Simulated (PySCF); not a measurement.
Isomers of C4H8O2S, mass 120.025 u with the commonest isotopes. The calculation used PBE0/def2-SVPD in PySCF (dipole) on a GFN2-xTB geometry, gas phase. One conformer each, none proved a minimum here; rigid rotors.

**Question.** Order these by rotational constant C, largest first.
A. `[CH2:1]=[CH:2][CH2:3][S:4]([CH3:5])(=[O:6])=[O:7]` with C1–C2–C3–S4 -114°, C2–C3–S4–C5 65° (allyl methyl sulfone)
B. `[CH3:1][C@@H:2]1[CH2:3][CH2:4][S:5]1(=[O:6])=[O:7]` with C1–C2–C3–C4 -135°, C2–C3–C4–S5 17°, C3–C4–S5–O6 95°, C1–C2–S5–C4 134°
C. `[O:1]=[S:2]1(=[O:3])[CH2:4][CH2:5][CH2:6][CH2:7]1` with O1–S2–C4–C5 100°, S2–C4–C5–C6 39°, C4–C5–C6–C7 -54°, C5–C6–C7–S2 39° (sulfolane)

**Answer.** C (1894 MHz), B (1831 MHz), A (1483 MHz).

**Question.** Order these by out-of-plane moment Σ m c² = (Ia + Ib − Ic)/2, smallest first.
A. `[CH2:1]=[CH:2][CH2:3][S:4]([CH3:5])(=[O:6])=[O:7]` with C1–C2–C3–S4 -114°, C2–C3–S4–C5 65° (allyl methyl sulfone)
B. `[CH3:1][C@@H:2]1[CH2:3][CH2:4][S:5]1(=[O:6])=[O:7]` with C1–C2–C3–C4 -135°, C2–C3–C4–S5 17°, C3–C4–S5–O6 95°, C1–C2–S5–C4 134°
C. `[O:1]=[S:2]1(=[O:3])[CH2:4][CH2:5][CH2:6][CH2:7]1` with O1–S2–C4–C5 100°, S2–C4–C5–C6 39°, C4–C5–C6–C7 -54°, C5–C6–C7–S2 39° (sulfolane)

**Answer.** B (53.66 u·Å²), C (56.18 u·Å²), A (57.30 u·Å²).

**Question.** Order these by rotational constant A, largest first.
A. `[CH2:1]=[CH:2][CH2:3][S:4]([CH3:5])(=[O:6])=[O:7]` with C1–C2–C3–S4 -114°, C2–C3–S4–C5 65° (allyl methyl sulfone)
B. `[CH3:1][C@@H:2]1[CH2:3][CH2:4][S:5]1(=[O:6])=[O:7]` with C1–C2–C3–C4 -135°, C2–C3–C4–S5 17°, C3–C4–S5–O6 95°, C1–C2–S5–C4 134°
C. `[O:1]=[S:2]1(=[O:3])[CH2:4][CH2:5][CH2:6][CH2:7]1` with O1–S2–C4–C5 100°, S2–C4–C5–C6 39°, C4–C5–C6–C7 -54°, C5–C6–C7–S2 39°

**Answer.** A (3943 MHz), C (3772 MHz), B (3183 MHz).

| SMILES | point group | Ia (u·Å²) | Ib (u·Å²) | Ic (u·Å²) | κ | μa (D) | μb (D) | μc (D) |
| --- | --- | --- | --- | --- | --- | --- | --- | --- |
| O=S1(=O)CCCC1 | C2 | 133.99 | 245.25 | 266.88 | -0.82 | 5.46 | 0.00 | 0.01 |
| C[C@@H]1CCS1(=O)=O | C1 | 158.79 | 224.57 | 276.04 | -0.38 | 4.21 | 2.86 | 0.54 |
| C=CCS(C)(=O)=O | C1 | 128.18 | 327.20 | 340.79 | -0.95 | 4.02 | 2.34 | 1.22 |

Cost: 3 timed runs behind this (TDDFT PBE0/def2-SVPD; inputs of 15 atoms) needed 39 s to 1.8 min of wall time each, on one thread of Intel Xeon at 2.7 GHz (where recorded). Some hosts were shared, so the times are rough.
